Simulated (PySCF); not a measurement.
B(H)3(CO) cation (CH₃BO), SMILES B.[C-]#[O+] (of its parts, which are bonded in the computed structure), charge +1, multiplicity 2. Atoms are numbered in the order given.

```xyz
6

B     -1.3267    -0.1102     0.0000
H     -1.7669    -0.2613    -1.1194
H     -2.1071     0.9001     0.0000
H     -1.7669    -0.2613     1.1194
O      1.3526     0.0225     0.0000
C      0.2423    -0.0011     0.0000
```
Charge +1, spin multiplicity 2.

The structure is a stationary point at ωB97X-D3(BJ)/def2-TZVP. The geometry has at least one imaginary mode, so it is a saddle point at that level. The spin state was assumed, not searched. The isomer is the one that the SMILES or the coordinates give; other isomers of the formula were not compared.

All values below come from PBE/pcH-1 in PySCF.

Unrestricted Kohn–Sham, ⟨S²⟩ = 0.753. Hyperfine tensors hold the contact and dipolar terms, without spin-orbit corrections.

Computed hyperfine couplings:
```
nucleus    A(iso) (MHz)  A(iso) (G)  dipolar principal values (MHz)
---------  ------------  ----------  ------------------------------
11B no. 1          74.4        26.5              -32.6, -31.1, 63.7
1H no. 2          170.5        60.8              -19.4, -11.5, 31.0
1H no. 3          611.3       218.1              -16.5, -13.5, 29.9
1H no. 4          170.5        60.8              -19.4, -11.5, 31.0
17O no. 5          -2.1        -0.8               -21.7, 10.6, 11.1
13C no. 6          -1.0        -0.4                 -4.6, -4.2, 8.9
```

Problem. And the g tensor (effective nuclear charges for spin-orbit coupling, GIAO)? (Estimate from the structure and the level; the computed values follow.)

Solution. principal values 2.0023, 2.0024, 2.0033; isotropic 2.0027.
